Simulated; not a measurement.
Final energies of Mo(O)F4 in kcal/mol relative to the state "singlet", each level at its own relaxed geometry (unnamed code in def2-TZVP with def2 ECPs; open shells unrestricted; singlets unrestricted at PBE, unrestricted at r2SCAN, unrestricted at B3LYP (VWN5), unrestricted at PBE0). Multiplicity 5 is not shown (unconverged, doubtful, dissociated or too high). These are local relaxations, not a global search. The singlet, relaxed from a rough starting shape, ended as a trigonal bipyramid, whereas the known ground-state structure of the molecule is a square pyramid (C4v); the energies are relative to this trigonal bipyramid, not to the ground state.

The multiplicity alone is fixed; the levels may sit in different spatial states of the open shells.

The structure taken as zero, at PBE0/def2-TZVP with def2 ECPs:

```xyz
6

Mo     0.0719    -0.0408     0.0662
O      1.2042    -0.6841     1.1081
F     -1.2209     0.6929    -1.1239
F      0.0908     1.5923     0.8405
F      1.0694    -0.3352    -1.4121
F     -1.2154    -1.2252     0.5213
```
Charge 0, spin multiplicity 1.

```json
[
 {"state": "singlet", "ends at PBE0 as": "bonds of the start, trigonal bipyramidal, trans F/O (C3v)", "PBE": "0.0", "r2SCAN": "0.0", "B3LYP (VWN5)": "0.0", "PBE0": "0.0"},
 {"state": "triplet", "ends at PBE0 as": "bonds of the start, five-coordinate with largest angles of 154° and 121°, trans F/F (Cs)", "PBE": "61.7", "r2SCAN": "56.1", "B3LYP (VWN5)": "51.7", "PBE0": "…"}
]
```

Question: Estimate the withheld PBE0 energies.

Answer: 
- triplet, PBE0: 51.3

Spin–orbit coupling is left out, which matters for heavy atoms.
